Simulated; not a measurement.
Reactions of F$_{2}$GaI (`[F][Ga]([F])[I]`).

Isolated molecules relaxed with PBE0-D4/def2-TZVP; ΔE leaves out vibrations. CCSD(T)/CBS adds triple-zeta CCSD(T) − MP2 to the extrapolated MP2 energy (def2 sets, frozen cores). This one scheme is used for every species, atoms too. Functionals use def2-TZVPP. Open shells (•) are unrestricted, without spin–orbit coupling. Spin–orbit coupling would lower the free atoms: strongly for I. Elements past krypton have def2 core potentials. Bonds to Ga, I, Sn are less sure, by a few kJ/mol each and by 10 to 20 or more in all where they break to atoms, as the def2 sets lack core-valence functions. Scalar relativity is left out up to krypton. Each species was taken in one conformer, which may not be the lowest. Close contacts that the SMILES don't draw, and that count in the energies: Al···F 1.96 Å in `F[CH](F)[AlH2]`.

```
                                                                       reaction  PBE-D4 (eV)  r2SCAN-D4 (eV)  CCSD(T)/CBS(def2) (eV)
                              `[F][Ga]([F])[I]` + H₂O → `[OH][Ga]([F])[F]` + HI         0.78            0.76                    0.79
                       `[F][Ga]([F])[I]` + acetylene → `C#[C][Ga]([F])[F]` + HI         0.91            0.92                    0.88
                              `[F][Ga]([F])[I]` + H₂S → `[F][Ga]([F])[SH]` + HI         0.32            0.33                    0.35
`[F][Ga]([F])[I]` + `[SiH3][SnH2][Cl]` → `[F][Ga]([F])[SiH3]` + `[Cl][SnH2][I]`        -0.02            0.02                   -0.02
                                         `[F][Ga]([F])[I]` → `[F][Ga][F]`• + I•         3.27            3.28                    3.55
          `[F][Ga]([F])[I]` + `F[CH2][AlH2]` → `[F][GaH][I]` + `F[CH](F)[AlH2]`         1.16            1.18                    1.31
           `[F][Ga]([F])[I]` + `C=C[SiH2]N` → `C=[CH][Ga]([F])[F]` + `N[SiH2]I`         0.13            0.17                    0.12
```

Largest T1 diagnostic: 0.017, for `[F][Ga][F]`•.

Wall-clock times of runs on species here (2 to 11 atoms): PBE-D4/def2-TZVPP single point (18 runs), 0.2 to 6 s each; PBE0-D4/def2-TZVPP single point (18 runs), 0.2 to 6.5 s each; r2SCAN-D4/def2-TZVPP single point (18 runs), 0.45 to 12 s each; PBE0-D4/def2-TZVP relaxation (18 runs), 0.6 to 64 s each; CCSD(T)/def2-TZVPP single point (18 runs), 0.3 s to 3.6 min each; PBE0-D4/def2-TZVP vibrational analysis (18 runs), 0.8 s to 5.3 min each. They ran on 2 to 4 threads of various AMD EPYC, Arm Neoverse and Intel Xeon processors (where recorded). Some hosts were shared with other jobs. The program was a development build.
